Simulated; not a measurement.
The flerovium anion Fl- inside a hard spherical wall (all orbitals vanish at R), configuration held at [Rn] 5f14 6d10 7s2 7p3 and not refilled when levels cross. Method: scalar-relativistic Kohn-Sham, PBE, spin-polarised, spherical densities, finite nucleus; open shells are filled with parallel spins first (spin-orbit coupling, left out, can overturn this in heavy ions); Fermi nuclear charge, rms radius 6.1 fm (estimated from 0.836 A^(1/3) + 0.57 fm); computed with a radial shooting solver on a logarithmic mesh with Libxc functionals. Eigenvalues in eV for spin up, with the zero of energy where the potential of the charges vanishes at infinity; a dash marks a level that is unbound or too diffuse for the functional's potential to be trusted. A positive occupied level is held by the wall or, in an anion where self-interaction has pushed it up, behind a barrier. The pressure on the wall is -dE/dV.

\begin{tabular}{lrrrrrrrrr}
R (bohr) & E (hartree) & kinetic (hartree) & e(6p) & e(6d) & e(7s) & e(7p) & e(7d, empty) & e(6f, empty) & pressure (GPa) \\ \hline
20 & -49230.8708 & 66227.245 & -72.046 & -11.784 & -10.425 & 0.919 & 2.433 & 2.947 & 0.000364 \\
12 & -49230.8668 & 66227.261 & -71.633 & -11.374 & -10.032 & 1.232 & 4.448 & 6.062 & 0.0328 \\
10 & -49230.8592 & 66227.291 & -71.188 & -10.934 & -9.623 & 1.574 & 5.636 & 7.918 & 0.153 \\
6 & -49230.7106 & 66227.836 & -67.865 & -7.726 & -6.804 & 4.772 & 13.438 & 17.131 & 8.28 \\
4 & -49229.7430 & 66231.906 & -59.891 & -0.470 & 0.039 & 15.697 & 34.880 & 32.715 & 203 \\
3.5 & -49228.6849 & 66236.455 & -54.378 & 4.544 & 5.533 & 24.579 & 50.136 & 41.667 & 593 \\
3 & -49226.1616 & 66247.013 & -44.805 & 13.707 & 16.760 & 42.326 & 77.876 & 56.788 & 2020 \\
2.5 & -49219.3437 & 66274.119 & -27.373 & 32.310 & 42.821 & 81.938 & 133.39 & 85.682 & 8340 \\
2 & -49197.6719 & 66354.779 & 8.834 & 76.544 & 114.21 & 182.15 & 259.60 & 150.53 & 44900 \\
1.5 & -49109.5622 & 66659.030 & 116.01 & 215.74 & 354.85 & 485.23 & 608.98 & 334.58 & 368000 \\
\end{tabular}

Run times: 10 timed runs behind this took 0.35 to 0.41 s of wall time each (median 0.37 s), on one thread (processor not recorded).
